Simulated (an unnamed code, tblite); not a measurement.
Removing and adding an electron: Cu(CO)(OH) (CHCuO2). Total charge 0; singlet. Geometry: PBE0-D4/def2-TZVP. The unnamed code, gas phase; energy differences of separate SCF runs; the oxidised species was run as a doublet alone; the reduced species was run as a doublet alone.

| atom | x (Å) | y (Å) | z (Å) |
| --- | --- | --- | --- |
| Cu1 | 0.0769 | -0.0162 | -0.1748 |
| C2 | -0.7066 | -1.1315 | 0.9674 |
| O3 | -1.2054 | -1.8246 | 1.7030 |
| O4 | 0.8650 | 1.0247 | -1.3642 |
| H5 | 0.9702 | 1.9477 | -1.1315 |

The xTB rows come from tblite. Correlated methods freeze 12 core orbitals. In CCSD on the charge 1 doublet the largest single amplitude is 0.18, so its Hartree–Fock determinant may place the open shell otherwise than the density functionals do.

```csv
level,−HOMO (eV),vertical IE (eV),−LUMO (eV),vertical EA (eV),HOMO–LUMO gap (eV),IE − EA (eV),remarks
GFN1-xTB,10.92,14.15,8.83,5.17,2.08,8.99,–
HF/def2-TZVPP,–,7.41,–,–,–,–,–
PBE-D4/def2-TZVP,5.85,9.51,3.06,–,2.79,–,–
r2SCAN-D4/def2-TZVP,6.07,9.42,2.92,–,3.15,–,–
r2SCAN-D4/def2-TZVPD,6.18,–,3.00,0.17,3.18,–,HOMO above zero (-1 doublet)
PBE0-D4/def2-TZVPD,7.22,–,2.27,0.19,4.94,–,HOMO above zero (-1 doublet)
```

Estimate the rows for GFN2-xTB, PBE-D4/def2-TZVPD, PBE0-D4/def2-TZVP, MP2/def2-TZVPP, CCSD/def2-TZVPP, CCSD(T)/def2-TZVPP.


```
             level  −HOMO (eV)  vertical IE (eV)  −LUMO (eV)  vertical EA (eV)  HOMO–LUMO gap (eV)  IE − EA (eV)                       remarks
          GFN2-xTB       10.66             14.42        8.59              4.47                2.07          9.95                             –
 PBE-D4/def2-TZVPD        6.00                 –        3.17              0.14                2.84             –  HOMO above zero (-1 doublet)
 PBE0-D4/def2-TZVP        7.09              9.33        2.16                 –                4.93             –                             –
    MP2/def2-TZVPP           –              9.94           –                 –                   –             –                             –
   CCSD/def2-TZVPP           –              9.16           –                 –                   –             –                             –
CCSD(T)/def2-TZVPP           –              9.39           –                 –                   –             –                             –
```

   A HOMO above zero means that the electron is unbound at that level or that self-interaction error raises the level; the energy of removing that electron tells which. Raw xTB energy differences between charge states are shifted by several eV; the methods need an empirical correction for them.

Timing: timed runs behind this (inputs of 5 atoms), on Intel Xeon at 2.5 GHz. Of these: PBE-D4/def2-TZVP single point in the unnamed code (2 runs), 3 to 6.5 s each on 4 threads; r2SCAN-D4/def2-TZVP single point in the unnamed code (2 runs), 3.6 to 7 s each on 4 threads; PBE0-D4/def2-TZVP single point in the unnamed code (2 runs), 3.2 to 10 s each on 4 threads; PBE0-D4/def2-TZVPD single point in the unnamed code (2 runs), 3.4 to 15 s each on 4 threads; r2SCAN-D4/def2-TZVPD single point in the unnamed code (2 runs), 3.7 to 18 s each on 4 threads. Each time covers all that its run computed. The hosts were shared with other jobs. The unnamed code was a development build.
